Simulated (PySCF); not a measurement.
Predicted microwave data (PySCF, PBE0-D3(BJ)/def2-SVP geometry optimisation, gas phase) for one isomer of C7H4ClN:

```
Rotational constants : A = 5645, B = 692.7, C = 617.0 MHz
Dipole components    : |μa| = 3.09 D, |μb| = 0.00 D, |μc| = 0.00 D
Inertial defect      : 0.00 u·Å²
κ                    : -0.97
```

Question: Which candidate fits, each taken in the one conformer that was computed?
A. 3-chlorobenzonitrile, `N#Cc1cccc(Cl)c1`
B. 2-chlorobenzonitrile, `N#Cc1ccccc1Cl`
C. 4-chlorobenzonitrile, `N#Cc1ccc(Cl)cc1`

Answer: C. It is N#Cc1ccc(Cl)cc1, a near-prolate asymmetric top, point group C2v. The candidates at the same level (rigid rotor, commonest isotopes):

| SMILES | A (MHz) | B (MHz) | C (MHz) | μa (D) | μb (D) | μc (D) | Δ (u·Å²) | point group | rotor |
| --- | --- | --- | --- | --- | --- | --- | --- | --- | --- |
| N#Cc1ccc(Cl)cc1 | 5645 | 692.7 | 617.0 | 3.09 | 0.00 | 0.00 | 0.00 | C2v | near-prolate asymmetric top |
| N#Cc1cccc(Cl)c1 | 2776 | 886.6 | 672.0 | 2.58 | 2.85 | 0.00 | 0.00 | Cs | asymmetric top |
| N#Cc1ccccc1Cl | 1976 | 1386 | 814.7 | 4.75 | 1.52 | 0.00 | 0.00 | Cs | asymmetric top |

`N#Cc1cccc(Cl)c1` has A 51 % too low; `N#Cc1ccccc1Cl` has B 100 % too high. In the right answer the symmetry axis of this C2v structure is a, so μb and μc vanish by symmetry. No structure here is proved a minimum.

Timing: 3 timed runs behind this (PBE0-D3(BJ)/def2-SVP geometry optimisation; inputs of 13 atoms) took 25 to 74 s of wall time each, on one thread of Arm Neoverse V2 (where recorded). Some hosts were shared with other jobs, which can slow a run.
